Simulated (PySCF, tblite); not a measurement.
Parent: `[CH3:1][P:2]1[CH2:3][CH2:4][C:5](=[O:6])[CH2:7][CH2:8]1` with C1–P2–C3–C4 -161°, P2–C3–C4–C5 65°, C3–C4–C5–O6 119°, C4–C5–C7–C8 61°, C6H11OP.

Computed geometry: GFN2-xTB, gas phase. One conformer each, not checked by frequencies here.

```
coordinate of the parent    value
                   C1–P2  1.849 Å
                   P2–C3  1.862 Å
                   C3–C4  1.530 Å
                   C4–C5  1.513 Å
                   C5=O6  1.205 Å
                   C5–C7  1.513 Å
                   C7–C8  1.530 Å
                   P2–C8  1.862 Å
                C1–P2–C3    98.8°
                C1–P2–C8    98.8°
                C3–P2–C8    94.3°
                P2–C3–C4   109.8°
                C3–C4–C5   111.1°
                C4–C5–O6   122.4°
                C4–C5–C7   115.1°
                O6–C5–C7   122.4°
                C5–C7–C8   111.1°
                P2–C8–C7   109.8°
```

Task: How does the shared frame change in `[CH3:1][SiH2:2][P:3]1[CH2:4][CH2:5][C:6](=[O:7])[CH2:8][CH2:9]1` with C1–Si2–P3–C4 76°, Si2–P3–C4–C5 162°, P3–C4–C5–C6 -65°, C4–C5–C6–O7 -117°, C5–C6–C8–C9 -62°, C6H13OPSi? Atoms pair as P2 = P3, C3 = C4, C4 = C5, C5 = C6, O6 = O7, C7 = C8, C8 = C9 (parent first).

Result: 
```tsv
parent	relative	value in the relative	change
P2–C3	P3–C4	1.863 Å	+0.001
C3–C4	C4–C5	1.532 Å	+0.002
C4–C5	C5–C6	1.512 Å	-0.001
C5=O6	C6=O7	1.205 Å	0.000
C5–C7	C6–C8	1.512 Å	-0.001
C7–C8	C8–C9	1.533 Å	+0.003
P2–C8	P3–C9	1.861 Å	-0.001
C3–P2–C8	C4–P3–C9	94.7°	+0.4
P2–C3–C4	P3–C4–C5	109.8°	0.0
C3–C4–C5	C4–C5–C6	110.6°	-0.5
C4–C5–O6	C5–C6–O7	122.5°	+0.1
C4–C5–C7	C5–C6–C8	115.0°	-0.1
O6–C5–C7	O7–C6–C8	122.5°	+0.1
C5–C7–C8	C6–C8–C9	110.6°	-0.5
P2–C8–C7	P3–C9–C8	109.7°	-0.1
```

No shared bond changes by more than 0.004 Å. Bonds of the relative outside the shared frame: C1–Si2 1.897, Si2–P3 2.249 Å. Point group Cs → C1.

Task: How does the shared frame change in `[CH3:1][N:2]([CH3:3])[P:4]1[CH2:5][CH2:6][C:7](=[O:8])[CH2:9][CH2:10]1` with C1–N2–P4–C5 -69°, N2–P4–C5–C6 -157°, P4–C5–C6–C7 64°, C5–C6–C7–O8 119°, C6–C7–C9–C10 61°, C7H14NOP? Atoms pair as P2 = P4, C3 = C5, C4 = C6, C5 = C7, O6 = O8, C7 = C9, C8 = C10 (parent first).

Result: 
```
  parent   relative  value in the relative  change
   P2–C3      P4–C5                1.866 Å  +0.004
   C3–C4      C5–C6                1.529 Å  -0.001
   C4–C5      C6–C7                1.510 Å  -0.003
   C5=O6      C7=O8                1.205 Å   0.000
   C5–C7      C7–C9                1.510 Å  -0.003
   C7–C8     C9–C10                1.529 Å  -0.001
   P2–C8     P4–C10                1.865 Å  +0.003
C3–P2–C8  C5–P4–C10                  94.4°    +0.1
P2–C3–C4   P4–C5–C6                 110.3°    +0.5
C3–C4–C5   C5–C6–C7                 111.6°    +0.5
C4–C5–O6   C6–C7–O8                 122.7°    +0.3
C4–C5–C7   C6–C7–C9                 114.5°    -0.6
O6–C5–C7   O8–C7–C9                 122.7°    +0.3
C5–C7–C8  C7–C9–C10                 111.5°    +0.4
P2–C8–C7  P4–C10–C9                 110.4°    +0.6
```

Of the parent's bonds, P2–C3, C4–C5, C5–C7 and P2–C8 change most and about equally (-0.003 to +0.004 Å). Bonds of the relative outside the shared frame: C1–N2 1.455, N2–C3 1.455, N2–P4 1.745 Å. Point group Cs → Cs.

Task: How does the shared frame change in `[O:1]=[C:2]1[CH2:3][CH2:4][PH:5][CH2:6][CH2:7]1` with O1–C2–C3–C4 115°, C2–C3–C4–P5 60°, C3–C4–P5–C6 -50°, C4–P5–C6–C7 50°, C5H9OP? Atoms pair as P2 = P5, C3 = C4, C4 = C3, C5 = C2, O6 = O1, C7 = C7, C8 = C6 (parent first).

Result: 
```json
{"parent": "P2–C3", "relative": "P5–C4", "value in the relative": "1.858 Å", "change": "-0.004"}
{"parent": "C3–C4", "relative": "C4–C3", "value in the relative": "1.532 Å", "change": "+0.002"}
{"parent": "C4–C5", "relative": "C3–C2", "value in the relative": "1.512 Å", "change": "-0.001"}
{"parent": "C5=O6", "relative": "C2=O1", "value in the relative": "1.204 Å", "change": "-0.001"}
{"parent": "C5–C7", "relative": "C2–C7", "value in the relative": "1.511 Å", "change": "-0.002"}
{"parent": "C7–C8", "relative": "C7–C6", "value in the relative": "1.531 Å", "change": "+0.001"}
{"parent": "P2–C8", "relative": "P5–C6", "value in the relative": "1.857 Å", "change": "-0.005"}
{"parent": "C3–P2–C8", "relative": "C4–P5–C6", "value in the relative": "97.1°", "change": "+2.8"}
{"parent": "P2–C3–C4", "relative": "P5–C4–C3", "value in the relative": "114.4°", "change": "+4.6"}
{"parent": "C3–C4–C5", "relative": "C4–C3–C2", "value in the relative": "111.0°", "change": "-0.1"}
{"parent": "C4–C5–O6", "relative": "C3–C2–O1", "value in the relative": "122.8°", "change": "+0.4"}
{"parent": "C4–C5–C7", "relative": "C3–C2–C7", "value in the relative": "114.3°", "change": "-0.8"}
{"parent": "O6–C5–C7", "relative": "O1–C2–C7", "value in the relative": "122.8°", "change": "+0.4"}
{"parent": "C5–C7–C8", "relative": "C2–C7–C6", "value in the relative": "110.9°", "change": "-0.2"}
{"parent": "P2–C8–C7", "relative": "P5–C6–C7", "value in the relative": "114.5°", "change": "+4.7"}
```

Of the parent's bonds, P2–C3 and P2–C8 change most and about equally (-0.005 to -0.004 Å). Point group Cs → Cs.
